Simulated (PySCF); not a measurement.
# `FC[C@@H]([SiH3])C[SiH3]`: 4 charge schemes on one density

C3H11FSi2.
Z-matrix (Å and degrees, PBE0-D3(BJ)/def2-SVP geometry), rows numbered from 1:
```
F 
C   1  1.3815
C   2  1.5106  1  110.37
Si  3  1.9009  2  111.41  1   172.14
C   3  1.5361  2  113.41  1   -62.54
Si  5  1.9016  3  117.74  2    58.44
H   2  1.1033  1  107.57  3   121.77
H   2  1.1047  1  107.76  3  -121.51
H   3  1.1066  2  106.99  1    57.76
H   4  1.4934  3  108.59  2  -177.31
H   4  1.4962  3  111.07  2   -57.08
H   4  1.4963  3  110.16  2    63.45
H   5  1.1057  3  110.48  2   -65.45
H   5  1.1038  3  109.61  2   178.80
H   6  1.4991  5  106.93  3   162.78
H   6  1.4911  5  113.10  3   -78.94
H   6  1.4937  5  110.74  3    45.19
```

Density: PBE0/pcSseg-1 (PySCF); schemes: Mulliken, IAO, Hirshfeld and ESP-fitted. One conformer (not necessarily the lowest) at the PBE0-D3(BJ)/def2-SVP geometry, without solvent, vibrations or thermal averaging.

Q: Do the Mulliken, IAO, Hirshfeld and ESP-fitted schemes agree on where the charge is highest?

A: The schemes don't all agree: Mulliken Si6 (+0.517); IAO Si6 (+0.589); Hirshfeld Si4 (+0.312); ESP-fitted Si6 (+0.376).

Q: For which atoms does the sign change between the 4 schemes (beyond +0.03 e in one, beyond −0.03 e in another)?

A: For none.

Q: Which atoms carry the lowest charge in the Mulliken, IAO, Hirshfeld and ESP-fitted schemes?

A: The schemes don't all agree: Mulliken C3 (-0.590); IAO C5 (-0.530); Hirshfeld C5 (-0.154); ESP-fitted C5 (-0.270).

Q: Give the atomic charges in each scheme.

A: In e:

```json
{"atom": "F1", "environment": "alkyl fluorine", "Mulliken": "-0.333", "IAO": "-0.322", "Hirshfeld": "-0.096", "ESP-fitted": "-0.232"}
{"atom": "C2", "environment": "sp3 C–F carbon", "Mulliken": "+0.227", "IAO": "+0.044", "Hirshfeld": "+0.025", "ESP-fitted": "+0.044"}
{"atom": "C3", "environment": "sp3 carbon bound to silicon", "Mulliken": "-0.590", "IAO": "-0.377", "Hirshfeld": "-0.113", "ESP-fitted": "-0.059"}
{"atom": "Si4", "environment": "SiH3 silicon", "Mulliken": "+0.477", "IAO": "+0.576", "Hirshfeld": "+0.312", "ESP-fitted": "+0.202"}
{"atom": "C5", "environment": "sp3 carbon bound to silicon", "Mulliken": "-0.516", "IAO": "-0.530", "Hirshfeld": "-0.154", "ESP-fitted": "-0.270"}
{"atom": "Si6", "environment": "SiH3 silicon", "Mulliken": "+0.517", "IAO": "+0.589", "Hirshfeld": "+0.291", "ESP-fitted": "+0.376"}
{"atom": "H7", "environment": "methylene hydrogen", "Mulliken": "+0.119", "IAO": "+0.139", "Hirshfeld": "+0.046", "ESP-fitted": "+0.079"}
{"atom": "H8", "environment": "methylene hydrogen", "Mulliken": "+0.107", "IAO": "+0.133", "Hirshfeld": "+0.043", "ESP-fitted": "+0.086"}
{"atom": "H9", "environment": "methine hydrogen", "Mulliken": "+0.164", "IAO": "+0.147", "Hirshfeld": "+0.041", "ESP-fitted": "+0.098"}
{"atom": "H10", "environment": "Si–H hydrogen", "Mulliken": "-0.071", "IAO": "-0.105", "Hirshfeld": "-0.071", "ESP-fitted": "-0.058"}
{"atom": "H11", "environment": "Si–H hydrogen", "Mulliken": "-0.079", "IAO": "-0.113", "Hirshfeld": "-0.077", "ESP-fitted": "-0.070"}
{"atom": "H12", "environment": "Si–H hydrogen", "Mulliken": "-0.072", "IAO": "-0.114", "Hirshfeld": "-0.077", "ESP-fitted": "-0.070"}
{"atom": "H13", "environment": "methylene hydrogen", "Mulliken": "+0.152", "IAO": "+0.140", "Hirshfeld": "+0.038", "ESP-fitted": "+0.097"}
{"atom": "H14", "environment": "methylene hydrogen", "Mulliken": "+0.160", "IAO": "+0.148", "Hirshfeld": "+0.042", "ESP-fitted": "+0.093"}
{"atom": "H15", "environment": "Si–H hydrogen", "Mulliken": "-0.103", "IAO": "-0.129", "Hirshfeld": "-0.088", "ESP-fitted": "-0.130"}
{"atom": "H16", "environment": "Si–H hydrogen", "Mulliken": "-0.077", "IAO": "-0.111", "Hirshfeld": "-0.082", "ESP-fitted": "-0.089"}
{"atom": "H17", "environment": "Si–H hydrogen", "Mulliken": "-0.083", "IAO": "-0.115", "Hirshfeld": "-0.080", "ESP-fitted": "-0.097"}
```

Mean size of the charges over all atoms: Mulliken 0.226 e, IAO 0.225 e, ESP-fitted 0.126 e, Hirshfeld 0.099 e. Each set sums to the total charge, 0, to within 0.001 e. The IAO scheme projects the occupied orbitals on a minimal set of polarised atomic orbitals and counts the electrons in each atom's part of it.

Q: How closely do the schemes follow one another over all atoms?

A: Correlation coefficient and root-mean-square difference: Mulliken with IAO 0.96, 0.078 e; IAO with Hirshfeld 0.96, 0.168 e; IAO with ESP-fitted 0.94, 0.150 e; Hirshfeld with ESP-fitted 0.91, 0.064 e; Mulliken with Hirshfeld 0.88, 0.186 e; Mulliken with ESP-fitted 0.87, 0.171 e.

Q: Sum the charges by element, for elements with more than one atom.

A: 
```tsv
element	atoms	Mulliken	IAO	Hirshfeld	ESP-fitted
C	3	-0.879	-0.863	-0.243	-0.285
Si	2	+0.994	+1.165	+0.603	+0.579
H	11	+0.217	+0.020	-0.265	-0.062
```

Q: How many electrons does the ESP-fitted scheme count on Si4?

A: Z − q = 14 − (+0.202) = 13.798.

Run time: the PBE0/pcSseg-1 NMR shielding run behind this (17 atoms in its input) took 21 s (wall time) on one thread (processor not recorded).
